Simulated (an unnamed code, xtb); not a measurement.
# CH3ClSi2: 9 structures ranked

9 gas-phase structures of CH3ClSi2, found in a search over its isomers (lower ones may exist). Each was relaxed with GFN2-xTB; where two conformers were screened, the lower at r2SCAN-D4/def2-SVP is listed:

A. `C=[Si]([SiH])Cl`, a singlet
B. a triplet given by its coordinates
C. `C=[SiH][Si]Cl`, a singlet
D. a singlet given by its coordinates
E. `Cl[Si@H]1C[Si]1`, a singlet
F. `[SiH2]=C[Si]Cl`, a singlet
G. `[SiH]/C=[SiH]/Cl`, a singlet
H. `[Si]=C[SiH2]Cl`, a singlet
I. `[SiH]/C=[SiH]\Cl`, a singlet

B (Å):

```xyz
7

C     0.7095   -1.6780    0.7788
Cl   -1.7024   -0.3618    2.0709
Si   -0.5674   -0.3404    0.2475
Si   -1.3183    1.0767   -1.2617
H     0.2276   -2.6291    1.0098
H     1.4289   -1.8569   -0.0198
H     1.2677   -1.3751    1.6658
```

Close contacts (Å): C1–Si3 1.92, Cl2–Si3 2.15, Si3–Si4 2.20, C1–H5 1.09, C1–H6 1.09, C1–H7 1.09.

D (Å):

```xyz
7

C     0.9878   -1.3841    0.7272
Cl   -2.3725    0.6752    1.1293
Si   -0.1231   -0.4993   -0.6076
Si   -2.0983   -1.2928    0.2401
H     0.6425   -1.1673    1.7370
H     0.9822   -2.4651    0.5976
H     2.0217   -1.0545    0.6605
```

Close contacts (Å): C1–Si3 1.95, Cl2–Si4 2.18, Si3–Si4 2.29, C1–H5 1.09, C1–H6 1.09, C1–H7 1.09.

Q: Which do you expect lowest at r2SCAN-D4/def2-SVP, and how would the others follow?

A: Calculated order at r2SCAN-D4/def2-SVP: H (0.0), F (6.3), B (9.4), E (10.2), G (15.4), I (18.1), D (20.3), C (21.0), A (30.4) kcal/mol. Less than 1 kcal/mol parts B and E; D and C, so the order within those pairs means little.

Energies above the lowest of each column, in kcal/mol; the last columns are at BLYP-D3(BJ)/def2-SVP geometries and were run for some of them only (a dash: not run or not comparable):

```json
{"structure": "H", "GFN2-xTB": "0.0", "HF/STO-3G": "4.9", "r2SCAN-D4/def2-SVP": "0.0", "BLYP-D3(BJ)/def2-SVP": "0.0", "CCSD(T)/def2-TZVP": "0.0"}
{"structure": "F", "GFN2-xTB": "8.8", "HF/STO-3G": "16.9", "r2SCAN-D4/def2-SVP": "6.3", "BLYP-D3(BJ)/def2-SVP": "5.8", "CCSD(T)/def2-TZVP": "11.3"}
{"structure": "B", "GFN2-xTB": "–", "HF/STO-3G": "8.5", "r2SCAN-D4/def2-SVP": "9.4", "BLYP-D3(BJ)/def2-SVP": "12.4", "CCSD(T)/def2-TZVP": "–"}
{"structure": "E", "GFN2-xTB": "7.5", "HF/STO-3G": "5.2", "r2SCAN-D4/def2-SVP": "10.2", "BLYP-D3(BJ)/def2-SVP": "–", "CCSD(T)/def2-TZVP": "–"}
{"structure": "G", "GFN2-xTB": "18.4", "HF/STO-3G": "38.8", "r2SCAN-D4/def2-SVP": "15.4", "BLYP-D3(BJ)/def2-SVP": "–", "CCSD(T)/def2-TZVP": "–"}
{"structure": "I", "GFN2-xTB": "19.3", "HF/STO-3G": "41.6", "r2SCAN-D4/def2-SVP": "18.1", "BLYP-D3(BJ)/def2-SVP": "–", "CCSD(T)/def2-TZVP": "–"}
{"structure": "D", "GFN2-xTB": "2.2", "HF/STO-3G": "0.0", "r2SCAN-D4/def2-SVP": "20.3", "BLYP-D3(BJ)/def2-SVP": "–", "CCSD(T)/def2-TZVP": "–"}
{"structure": "C", "GFN2-xTB": "10.4", "HF/STO-3G": "34.6", "r2SCAN-D4/def2-SVP": "21.0", "BLYP-D3(BJ)/def2-SVP": "–", "CCSD(T)/def2-TZVP": "–"}
{"structure": "A", "GFN2-xTB": "12.1", "HF/STO-3G": "47.7", "r2SCAN-D4/def2-SVP": "30.4", "BLYP-D3(BJ)/def2-SVP": "–", "CCSD(T)/def2-TZVP": "–"}
```

CCSD(T)/def2-TZVP puts H lowest of those it was run on; HF/STO-3G picks D. Some further structures that were screened fall inside this span and aren't listed. Flexible structures stand in one conformer each, not always the lowest. Frequencies (BLYP-D3(BJ)/def2-SVP) were run for F, H alone. GFN2-xTB has no spin polarisation and isn't compared across spin states. Open shells are spin-unrestricted.

Over these structures GFN2-xTB departs from r2SCAN-D4/def2-SVP by 7.7 kcal/mol on average once a common shift is removed. The r2SCAN-D4/def2-SVP energy: about 1.5 s on a shared host (unnamed code).

Hardware for the timed runs behind this: 2 threads of Arm Neoverse V2. The machines were shared with other jobs. The unnamed code was a development build.
